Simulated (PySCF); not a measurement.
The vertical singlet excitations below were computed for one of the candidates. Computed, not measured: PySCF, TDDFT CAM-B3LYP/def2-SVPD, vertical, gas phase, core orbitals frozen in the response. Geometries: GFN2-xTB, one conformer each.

| state | E (eV) | f |
| --- | --- | --- |
| S1 | 5.05 | 0.0010 |
| S2 | 6.02 | 0.314 |
| S3 | 6.48 | 0.0090 |
| S4 | 6.70 | 0.0023 |
| S5 | 6.87 | 0.0001 |
| S6 | 7.18 | 0.0004 |
| S7 | 7.55 | 0.019 |
| S8 | 7.86 | 0.036 |

Triplets computed (Tamm–Dancoff): 3.96, 4.48, 5.44 eV.

Orbital energies (eV): HOMO-3 -12.71, HOMO-2 -12.14, HOMO-1 -10.40, HOMO -10.33, LUMO -1.37, LUMO+1 0.58, LUMO+2 0.64.

**Question.** Which candidate is it?
A. `N#Cc1nnco1`
B. `N#C/C=C\C1CC1`
C. `O=C1CCCCN1`

**Answer.** A. Its S1, at 5.05 eV, is the lowest among the candidates; the nearest of the others has S1 at 5.62 eV. S1 is HOMO-1→LUMO (97%). Löwdin shares by element: HOMO carbon 38% or more, nitrogen 32% or more (atoms not listed hold the other 31%); LUMO nitrogen 35% or more, carbon 18% or more, oxygen 14% (atoms not listed hold the other 33%). At the same level the other candidates give, for their lowest levels:
- `N#C/C=C\C1CC1`: 5.87 eV (f 0.533); 6.61 eV (f 0.002); 6.75 eV (f 0.003); 7.30 eV (f 0.002); 7.48 eV (f 0.013); T1 3.60 eV; HOMO -8.75, LUMO -0.21 eV
- `O=C1CCCCN1`: 5.62 eV (f 0.001); 6.67 eV (f 0.028); 7.00 eV (f 0.069); 7.20 eV (f 0.091); 7.87 eV (f 0.004); T1 5.18 eV; HOMO -8.57, LUMO 1.04 eV

Cost: 3 timed runs behind this (TDDFT CAM-B3LYP/def2-SVPD; inputs of 8 to 16 atoms) took 40 to 63 s of wall time each, on one thread of Arm Neoverse N1 (where recorded). Some hosts were shared with other jobs.
